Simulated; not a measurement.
Isoelectronic series with 35 electrons, all held in the configuration [Ar] 3d10 4s2 4p5, which need not be the ground one along the series. Calculated with a radial shooting solver on a logarithmic mesh with Libxc functionals: scalar-relativistic Kohn-Sham, BLYP, spin-polarised, spherical densities, point nucleus; open shells are filled with parallel spins first (spin-orbit coupling, left out, can overturn this in heavy ions). Total energies (hartree) and orbital eigenvalues (eV) (* marks an orbital that is empty in some or all of the ions):

ion    E (hartree)     4d up*    4p down      4p up    4s down      4s up
Tm34+  -12920.6511  -1326.172  -1487.656  -1491.349  -1619.288  -1622.993
Ir42+  -16684.5772  -1937.662  -2148.421  -2152.764  -2339.768  -2344.112
At50+  -21042.0793  -2662.598  -2933.623  -2938.622  -3210.886  -3215.864
Md66+  -31838.1866  -4458.187  -4896.652  -4903.012  -5483.263  -5489.470
Mt74+  -38523.4861  -5532.091  -6086.290  -6093.369  -6949.600  -6956.361
Ts82+  -46373.9894  -6725.685  -7423.909  -7431.749  -8716.677  -8723.883

Estimate the row of Np58+.

Answer. E (hartree) -26060.8896; 4d up* -3502.259; 4p down -3847.875; 4p up -3853.545; 4s down -4250.195; 4s up -4255.799.

Cost: 7 timed runs behind this took 0.15 to 0.17 s of wall time each (median 0.15 s), on one thread (processor not recorded).
